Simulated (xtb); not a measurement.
xtb input (GFN2-xTB):

```bash
xtb mol.xyz --gfn 2 --ohess tight --chrg 0 --uhf 1
```
mol.xyz:
```
17

C     -0.17112113    -1.38045078    -0.79297163
C     -0.23100081    -0.27767397     0.22780069
C     -0.98864021     0.99328940    -0.35792174
C     -0.83838526    -0.69980545     1.52518488
O      1.10370126     0.13595358     0.57436031
C      2.00961695     0.60387516    -0.42522075
H     -1.23940072    -1.83065526    -0.91270440
H      0.17200189    -1.09255620    -1.74622740
H     -0.60263992     1.29709912    -1.32436664
H     -2.03922505     0.73899635    -0.47112266
H     -0.86262874     1.79973773     0.34328045
H     -1.93664234    -1.06276264     1.31961924
H     -0.83523150     0.06141879     2.24027528
H     -0.35006764    -1.55945791     1.96591370
H      2.19547200    -0.16974838    -1.19927046
H      1.56574349     1.54336650    -0.88777276
H      2.96481201     0.83562863     0.01325980
```

End of the output:

```
   ------------------------------------------------------------------------

   temp. (K)  partition function   enthalpy   heat capacity  entropy
                                   cal/mol     cal/K/mol   cal/K/mol   J/K/mol
 298.15  VIB   56.1                 3307.753     23.013     18.986
         ROT  0.146E+06              888.752      2.981     26.614
         INT  0.820E+07             4196.505     25.994     45.599
         TR   0.787E+27             1481.254      4.968     39.290
         TOT                        5677.7591    30.9624    84.8894   355.1771

       T/K    H(0)-H(T)+PV         H(T)/Eh          T*S/Eh         G(T)/Eh
   ------------------------------------------------------------------------
    298.15    0.904809E-02    0.154237E+00    0.403337E-01    0.113903E+00
   ------------------------------------------------------------------------

         :::::::::::::::::::::::::::::::::::::::::::::::::::::
         ::                  THERMODYNAMIC                  ::
         :::::::::::::::::::::::::::::::::::::::::::::::::::::
         :: total free energy         -20.172267711755 Eh   ::
         ::.................................................::
         :: total energy              -20.286170963369 Eh   ::
         :: zero point energy           0.145188839446 Eh   ::
         :: G(RRHO) w/o ZPVE           -0.031285587832 Eh   ::
         :: G(RRHO) contrib.            0.113903251614 Eh   ::
         :::::::::::::::::::::::::::::::::::::::::::::::::::::
imag cut-off (cm-1) :    5.00
 found            1  significant imaginary frequency
 writing imag mode distorted coords to xtbhess.xyz
 for further optimization.

optimized geometry written to: xtbopt.xyz

           -------------------------------------------------
          | TOTAL ENERGY              -20.286170963369 Eh   |
          | TOTAL ENTHALPY            -20.131934038818 Eh   |
          | TOTAL FREE ENERGY         -20.172267711755 Eh   |
          | GRADIENT NORM               0.000181948360 Eh/α |
          | HOMO-LUMO GAP               9.143736426147 eV   |
           -------------------------------------------------

------------------------------------------------------------------------
------------------------------------------------------------------------
 total:
 SCF:
 ANC optimizer:
 analytical hessian:
```
